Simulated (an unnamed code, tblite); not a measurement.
Removing an electron: nido-2,3-C2B4H8 (Et for H, site b on B) (C₄H₁₂B₄). Charge 0, multiplicity 1. Geometry: PBE-D4/def2-SVP. The unnamed code, gas phase; energy differences of separate SCF runs; the oxidised species was run as a doublet alone.

```xyz
20

C    -0.670   -1.620    1.804
B     0.710   -1.156    1.315
B    -1.451    0.132    0.183
B     0.347    0.097    0.078
B    -0.551   -1.405    0.077
C    -1.790   -0.951    1.218
H    -0.824   -2.585    2.314
H     1.779   -1.700    1.461
H    -2.190    0.661   -0.611
C     1.301    0.764   -1.006
C     0.775    2.071   -1.616
H     1.456    0.013   -1.811
H     2.310    0.927   -0.568
H     1.464    2.479   -2.383
H    -0.212    1.926   -2.100
H     0.642    2.858   -0.843
H    -0.614   -2.258   -0.771
H    -2.789   -1.411    1.286
H     0.860    0.154    1.362
H    -0.553    1.003    0.612
```

The xTB rows come from tblite. Correlated methods freeze 8 core orbitals. The rows differ in basis, and correlated rows in double-zeta sets carry the largest basis error. HOMO above LUMO, or a gap near zero within one spin, warns that the state may not be the lowest or that an electron is smeared out.

Estimate orbital energies and vertical ionisation energies at: GFN1-xTB; GFN2-xTB; HF/def2-SVP; LDA (SPW92)/def2-TZVP; PBE-D4/def2-TZVP; PBE0-D4/def2-TZVP; MP2/def2-SVP; CCSD/def2-SVP; CCSD(T)/def2-SVP.


```
                level  −HOMO (eV)  vertical IE (eV)  −LUMO (eV)  HOMO–LUMO gap (eV)                                     remarks
             GFN1-xTB       11.01             13.85        6.18                4.83                                           –
             GFN2-xTB        9.50             12.45        4.77                4.73                                           –
          HF/def2-SVP           –              8.50           –                   –                                           –
LDA (SPW92)/def2-TZVP        6.62              9.39        1.60                5.02  gap within one spin near zero (+1 doublet)
     PBE-D4/def2-TZVP        6.46              9.24        1.41                5.05                                           –
    PBE0-D4/def2-TZVP        7.48              9.35        0.47                7.01                                           –
         MP2/def2-SVP           –              9.48           –                   –                                           –
        CCSD/def2-SVP           –              9.29           –                   –                                           –
     CCSD(T)/def2-SVP           –              9.32           –                   –                                           –
```

  Raw xTB energy differences between charge states are shifted by several eV; the methods need an empirical correction for them.

Timing: runs behind this (inputs of 20 atoms), on AMD EPYC 7R13. Among them: CCSD(T)/def2-SVP single point in the unnamed code (2 runs), 15 s each on one NVIDIA H100 GPU, with 2 threads; PBE0-D4/def2-TZVP single point in the unnamed code (2 runs), 15 to 16 s each on one NVIDIA H100 GPU, with 2 threads; PBE-D4/def2-TZVP single point in the unnamed code (2 runs), 15 to 17 s each on one NVIDIA H100 GPU, with 2 threads. The times give a sense of scale, and aren't a controlled comparison. The hosts and some GPUs were shared, so the times are rough. The unnamed code was a development build.
